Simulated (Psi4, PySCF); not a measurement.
C$_{2}$H$_{7}$BCl$_{2}$O, singlet, geometry from GFN2-xTB, atoms displaced at random by about 0.03 Å a coordinate. Base run: PBE/STO-3G, gradient in PySCF.

PySCF was given this input:
```python
from pyscf import gto, scf, dft

mol = gto.M(
    atom='''
B     0.06353331    0.20942143   -0.33065564
Cl    1.69895342   -0.30015507   -0.86581555
Cl    0.09094679    1.15809465    1.23326050
C    -0.94515705    0.74346023   -1.38120931
H    -1.91965698    1.05256856   -0.98563296
H    -1.09375544    0.10694833   -2.18969226
H    -0.46419011    1.69228883   -1.87971558
C    -1.87839809   -1.40416131    0.63902203
O    -0.53207190   -1.23749242    0.22556379
H    -2.53126902   -1.26878579   -0.21364251
H    -2.11754199   -0.57437103    1.31878483
H    -2.01036411   -2.30628727    1.17093356
H    -0.21746374   -1.90774350   -0.39069549
''',
    basis='sto-3g',
    verbose=3,
)

mf = dft.RKS(mol)
mf.xc = 'pbe'
mf.kernel()
g = mf.nuc_grad_method()
grad = g.kernel()
```

Programs used: Psi4, PySCF; a row that names a program was run with it.

The coordinate followed is y of atom 9.

The base run was repeated with changes; each row names its change, and settings that it needs were set with it.

| change | dE/dx (Eh/bohr) | net force (Eh/bohr) |
|---|---|---|
| base | -0.052398 | 0.000148 |
| grids.level = 0; grid_response = off | -0.059134 | 0.012985 |
| grids.level = 1; grid_response = on | -0.052252 | 0.000000 |
| finite difference step (bohr) = 1e-5; conv_tol = 1e-11 | -0.052361 | - |
| conv_tol = 1e-6 | -0.052422 | 0.000148 |
| grids.level = 5; grid_response = off | -0.052355 | 0.000005 |
| grid_response = on | -0.052361 | 0.000000 |
| code = psi4 | -0.052335 | 0.000028 |
| density fitting = on; auxbasis_response = off | -0.053644 | 0.003039 |
| finite difference step (bohr) = 0.01; conv_tol = 1e-11 | -0.052361 | - |
| grids.level = 5; grid_response = on | -0.052355 | 0.000000 |
| grids.level = 1; grid_response = off | -0.052084 | 0.000470 |

The net force is zero for an exact gradient.
